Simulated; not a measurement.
Input (MP2/def2-TZVP):

Input:
```yaml
crystal:
  periodic: [false, false, false]
  atoms:
    - {symbol: Ta, position_ang: [-0.00000000, -0.00000000, -0.02360009]}
    - {symbol: H, position_ang: [0.00000000, 0.00000000, 1.72280677]}
basis:
  gaussian:
    orbitals: def2-TZVP
magnetization: {spin_polarized: true, initial_magnetization: 2}
correlation: {method: mp2, electrons: outside_noble_gas}
relax: {f_tol: 0.003, max_steps: 100}
```

End of the output:

```
these checks for a lower state are left out or cut short: starts, cluster_reference, orbital_swaps, neighbouring_geometries, increment
integrals: 0.01 GiB planned
461 factors; integrals over basis functions are off by at most 2.0e-4 eV
mean field: 0.07 GiB planned
mean field -1546.83305555 eV, -56.8450663105 hartree, gradient 1.3e-6 eV, S^2 2.496160; 0 other end points of the search recorded, 0 dependent functions left out
4 core orbitals not correlated
reference -1546.83305555 eV, -56.8450663105 hartree; 4, 2 occupied and 38, 40 virtual orbitals, 461 factors
densities: 0.07 GiB planned
second order -1.95375463 eV of doubles, -0.00000000 eV of singles
the calculation of the forces begins
relax step   3: F+E_penalty+E_count = -1548.78681018 eV  Δ(F+E_penalty+E_count) = -2.898e-5 eV  max|allowed force component| = 2.374e-4 eV/Å  Δτ_max = 0.0012 Å  (58 SCF iters, accepted)
these checks for a lower state are left out or cut short: cluster_reference
integrals: 0.01 GiB planned
461 factors; integrals over basis functions are off by at most 2.0e-4 eV
mean field: 0.07 GiB planned
mean field evaluation 640: about -1546.2203 eV, gradient 4.1e-1 eV
mean field evaluation 672: about -1546.8212 eV, gradient 9.2e-2 eV
mean field evaluation 704: about -1545.6621 eV, gradient 8.8e0 eV
mean field evaluation 736: about -1546.6668 eV, gradient 7.5e-2 eV
mean field evaluation 768: about -1546.7329 eV, gradient 2.1e-6 eV
mean field evaluation 800: about -1546.7073 eV, gradient 4.0e-1 eV
mean field evaluation 832: about -1546.7390 eV, gradient 8.1e-1 eV
mean field evaluation 864: about -1546.7921 eV, gradient 1.4e0 eV
mean field evaluation 896: about -1546.8024 eV, gradient 1.0e0 eV
mean field evaluation 928: about -1546.5016 eV, gradient 5.0e0 eV
mean field evaluation 960: about -1546.7511 eV, gradient 1.7e-1 eV
mean field evaluation 992: about -1546.8312 eV, gradient 9.6e-2 eV
mean field evaluation 1024: about -1546.8300 eV, gradient 7.5e-2 eV
mean field evaluation 1056: about -1546.6660 eV, gradient 1.0e-2 eV
mean field evaluation 1088: about -1546.8298 eV, gradient 1.0e-1 eV
mean field evaluation 1120: about -1546.6372 eV, gradient 1.8e0 eV
mean field evaluation 1152: about -1546.6951 eV, gradient 4.1e-1 eV
mean field evaluation 1184: about -1546.2427 eV, gradient 3.8e-3 eV
mean field evaluation 1216: about -1546.8329 eV, gradient 3.2e-2 eV
mean field -1546.83305555 eV, -56.8450663105 hartree, gradient 1.3e-6 eV, S^2 2.496160; 37 other end points of the search recorded, 0 dependent functions left out
4 core orbitals not correlated
reference -1546.83305555 eV, -56.8450663105 hartree; 4, 2 occupied and 38, 40 virtual orbitals, 461 factors
densities: 0.07 GiB planned
second order -1.95375463 eV of doubles, -0.00000000 eV of singles
the calculation of the forces begins
Total energy: -1548.78681018 eV, -56.9168654688 hartree
Atom 0 at     0.000000    -0.000000    -0.020688 Å, force     0.000000    -0.000000    -0.000237 eV/Å
Atom 1 at    -0.000000     0.000000     1.719895 Å, force    -0.000000     0.000000     0.000237 eV/Å
Dipole moment:     0.000000    -0.000000    -0.378077 e Å
Checks for a lower state left out: cluster_reference
```

The spin state was set by rule; other spins were not relaxed.

The determinant is spin-contaminated: <S^2> is 2.50 against 2.00 for a pure state.
